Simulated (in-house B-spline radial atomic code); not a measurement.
The outermost shell (largest non-relativistic mean radius) with and without relativity; Dirac values are averaged over j. Computed with an all-electron radial atomic-structure program (B-spline basis): non-relativistic Hartree-Fock and Dirac-Hartree-Fock, averages of the configuration (point nuclei without relativity, finite nuclei with it).

For ions that NIST doesn't list, the configuration is carried over from the isoelectronic series.

```json
{"ion": "B3+", "configuration": "1s2", "outermost shell": "1s", "radius non-relativistic (bohr)": "0.32449", "radius Dirac (bohr)": "0.32436", "radius change (%)": "-0.039967", "level non-relativistic (eV)": "-259.650", "level Dirac (eV)": "-259.73", "spin-orbit splitting (eV)": "-"}
{"ion": "C3+", "configuration": "[He] 2s1", "outermost shell": "2s", "radius non-relativistic (bohr)": "1.28", "radius Dirac (bohr)": "1.2793", "radius change (%)": "-0.052441", "level non-relativistic (eV)": "-64.355", "level Dirac (eV)": "-64.385", "spin-orbit splitting (eV)": "-"}
{"ion": "Ne3+", "configuration": "[He] 2s2 2p3", "outermost shell": "2s", "radius non-relativistic (bohr)": "0.79637", "radius Dirac (bohr)": "0.79509", "radius change (%)": "-0.16037", "level non-relativistic (eV)": "-117.076", "level Dirac (eV)": "-117.27", "spin-orbit splitting (eV)": "-"}
{"ion": "Si3+", "configuration": "[Ne] 3s1", "outermost shell": "3s", "radius non-relativistic (bohr)": "1.8702", "radius Dirac (bohr)": "1.8661", "radius change (%)": "-0.21648", "level non-relativistic (eV)": "-44.666", "level Dirac (eV)": "-44.759", "spin-orbit splitting (eV)": "-"}
{"ion": "V3+", "configuration": "[Ar] 3d2", "outermost shell": "3d", "radius non-relativistic (bohr)": "1.1635", "radius Dirac (bohr)": "1.168", "radius change (%)": "0.39192", "level non-relativistic (eV)": "-46.080", "level Dirac (eV)": "-45.83", "spin-orbit splitting (eV)": "0.072111"}
{"ion": "Cr3+", "configuration": "[Ar] 3d3", "outermost shell": "3d", "radius non-relativistic (bohr)": "1.0915", "radius Dirac (bohr)": "1.0957", "radius change (%)": "0.38854", "level non-relativistic (eV)": "-48.712", "level Dirac (eV)": "-48.439", "spin-orbit splitting (eV)": "0.099307"}
{"ion": "Mo3+", "configuration": "[Kr] 4d3", "outermost shell": "4d", "radius non-relativistic (bohr)": "1.5925", "radius Dirac (bohr)": "1.6069", "radius change (%)": "0.90638", "level non-relativistic (eV)": "-39.487", "level Dirac (eV)": "-38.967", "spin-orbit splitting (eV)": "0.25673"}
{"ion": "Ba3+", "configuration": "[Kr] 4d10 5s2 5p5", "outermost shell": "5p", "radius non-relativistic (bohr)": "1.8654", "radius Dirac (bohr)": "1.8421", "radius change (%)": "-1.2483", "level non-relativistic (eV)": "-47.200", "level Dirac (eV)": "-47.589", "spin-orbit splitting (eV)": "2.4161"}
{"ion": "Eu3+", "configuration": "[Xe] 4f6", "outermost shell": "5p", "radius non-relativistic (bohr)": "1.6038", "radius Dirac (bohr)": "1.5664", "radius change (%)": "-2.3316", "level non-relativistic (eV)": "-55.987", "level Dirac (eV)": "-57.262", "spin-orbit splitting (eV)": "4.4557"}
{"ion": "Au3+", "configuration": "[Xe] 4f14 5d8", "outermost shell": "5d", "radius non-relativistic (bohr)": "1.4056", "radius Dirac (bohr)": "1.4241", "radius change (%)": "1.3114", "level non-relativistic (eV)": "-48.769", "level Dirac (eV)": "-47.313", "spin-orbit splitting (eV)": "1.8923"}
{"ion": "Bi3+", "configuration": "[Xe] 4f14 5d10 6s2", "outermost shell": "6s", "radius non-relativistic (bohr)": "2.2927", "radius Dirac (bohr)": "2.058", "radius change (%)": "-10.238", "level non-relativistic (eV)": "-37.986", "level Dirac (eV)": "-42.96", "spin-orbit splitting (eV)": "-"}
{"ion": "Lv3+", "configuration": "[Rn] 5f14 6d10 7s2 7p1", "outermost shell": "7p", "radius non-relativistic (bohr)": "2.7392", "radius Dirac (bohr)": "2.5235", "radius change (%)": "-7.8726", "level non-relativistic (eV)": "-30.726", "level Dirac (eV)": "-33.215", "spin-orbit splitting (eV)": "9.7055"}
```

Run times: 24 timed runs behind this needed 0.02 to 2.2 s of wall time each (median 0.2 s), on one thread (processor not recorded).
